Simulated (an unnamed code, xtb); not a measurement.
Molecule: diaminoboranylethane, C2H9BN2, net charge 0, singlet state. SMILES: CCB(N)N

Atoms: C1, C2, B3, N4, N5, H6, H7, H8, H9, H10, H11, H12, H13, H14. Bonds: C1-C2, C1-H6, C1-H7, C1-H8, C2-B3, C2-H9, C2-H10, B3-N4, B3-N5, N4-H11, N4-H12, N5-H13, N5-H14.

Optimised bond lengths (Å) and angles (degrees) at several levels: GFN-FF with xtb; HF/def2-TZVP with the unnamed code; SVWN5/def2-TZVP with the unnamed code; PBE/def2-TZVP with the unnamed code; r2SCAN/def2-TZVP with the unnamed code; B3LYP-D3(BJ)/def2-TZVP with the unnamed code; wB97X-V/def2-TZVP with the unnamed code.

```tsv
coordinate	GFN-FF	HF/def2-TZVP	SVWN5/def2-TZVP	PBE/def2-TZVP	r2SCAN/def2-TZVP	B3LYP-D3(BJ)/def2-TZVP	wB97X-V/def2-TZVP
C1-C2	1.504	1.530	1.512	1.533	1.529	1.531	(withheld)
C1-H6	1.093	1.085	1.102	1.100	1.093	1.092	(withheld)
C1-H7	1.092	1.086	1.104	1.102	1.095	1.093	(withheld)
C2-B3	1.581	1.597	1.576	1.596	1.588	1.590	(withheld)
C2-H9	1.093	1.090	1.107	1.105	1.098	1.097	(withheld)
B3-N4	1.422	1.418	1.411	1.426	1.420	1.420	(withheld)
B3-N5	1.422	1.415	1.408	1.423	1.417	1.416	(withheld)
N4-H11	1.004	0.991	1.014	1.012	1.004	1.004	(withheld)
C2-C1-H6	112.0	111.5	112.8	112.1	112.1	112.0	(withheld)
C2-C1-H7	111.1	111.5	111.4	111.5	111.3	111.4	(withheld)
```

Problem. Some entries are withheld; supply them.

Solution. 
- C1-C2, wB97X-V/def2-TZVP: 1.531
- C1-H6, wB97X-V/def2-TZVP: 1.094
- C1-H7, wB97X-V/def2-TZVP: 1.096
- C2-B3, wB97X-V/def2-TZVP: 1.594
- C2-H9, wB97X-V/def2-TZVP: 1.099
- B3-N4, wB97X-V/def2-TZVP: 1.423
- B3-N5, wB97X-V/def2-TZVP: 1.420
- N4-H11, wB97X-V/def2-TZVP: 1.005
- C2-C1-H6, wB97X-V/def2-TZVP: 111.9
- C2-C1-H7, wB97X-V/def2-TZVP: 111.3
